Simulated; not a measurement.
Reactions of `[OH][Hf]([OH])([OH])[F]`.

Computed with an electronic-structure code on PBE0-D4/def2-TZVP structures; ΔE is electronic, products minus reactants. CCSD(T)/CBS is the MP2 limit (def2-TZVPP, def2-QZVPP) plus CCSD(T) − MP2 in def2-TZVPP, frozen cores. This one scheme is used for every species. DFT in def2-TZVPP. B3LYP here is the variant with VWN-RPA as its local correlation; programs differ in this. def2 core potentials past Kr. For Br, Hf, I outer-core shells are correlated without core-valence functions, which leaves a few kJ/mol of doubt a bond. Scalar relativity is left out up to krypton. Each species was taken in one conformer, which may not be the lowest.

```csv
reaction,MP2/CBS(def2) (kJ/mol),ωB97X-V (kJ/mol),B2PLYP (kJ/mol),B3LYP-D4 (kJ/mol),CCSD(T)/CBS(def2) (kJ/mol)
`[OH][Hf]([OH])([OH])[F]` + `[NH2][Al]([SH])[SH]` → `[NH2][Hf]([OH])([OH])[F]` + `[OH][Al]([SH])[SH]`,22,26,23,23,22
`[OH][Hf]([OH])([OH])[F]` + `[CH3][Al]([SH])[Cl]` → `[OH][Hf]([OH])([F])[Cl]` + `[CH3][Al]([OH])[SH]`,-9,-8,-11,-10,-9
`[OH][Hf]([OH])([OH])[F]` + `COC(C)C` → `CC(C)[O][Hf]([OH])([OH])[F]` + CH₃OH,3,4,1,2,2
`[OH][Hf]([OH])([OH])[F]` + HI → `[OH][Hf]([OH])([F])[I]` + H₂O,-42,-24,-26,-24,-34
`[OH][Hf]([OH])([OH])[F]` + `C#CB(C)F` → `C#[C][Hf]([OH])([OH])[F]` + `CB(O)F`,-5,-6,-8,-5,-9
`[OH][Hf]([OH])([OH])[F]` + HI → `[OH][Hf]([OH])([OH])[I]` + H–F,1,28,24,27,12
`[OH][Hf]([OH])([OH])[F]` + `O=C=[N][Al]([F])[F]` → `O=C=[N][Hf]([OH])([OH])[OH]` + `[F][Al]([F])[F]`,-6,9,3,7,-3
`[OH][Hf]([OH])([OH])[F]` + `[SiH3]C(Cl)I` → `[OH][Hf]([OH])([OH])[I]` + `FC([SiH3])Cl`,75,54,58,60,67
`[OH][Hf]([OH])([OH])[F]` + `[SH][AlH][Br]` → `[OH][Hf]([OH])([OH])[SH]` + `[F][AlH][Br]`,10,21,15,17,12
`[OH][Hf]([OH])([OH])[F]` + HBr → `[OH][Hf]([OH])([OH])[Br]` + H–F,-4,16,13,15,3
```

Largest T1 diagnostic: 0.016, for `O=C=[N][Hf]([OH])([OH])[OH]`.

Wall times of runs on species here (2 to 17 atoms): PBE0-D4/def2-TZVPP single point (28 runs), 0.15 to 5.5 s each on 2 to 4 threads, plus one NVIDIA H100 GPU for one of the runs; PBE0-D4/def2-TZVP vibrational analysis (25 runs), 0.8 s to 4.1 min each on 2 to 4 threads. They ran on various AMD EPYC, Arm Neoverse and Intel Xeon processors (where recorded). Some hosts and some GPUs were shared, so the times are rough. The program was a development build.
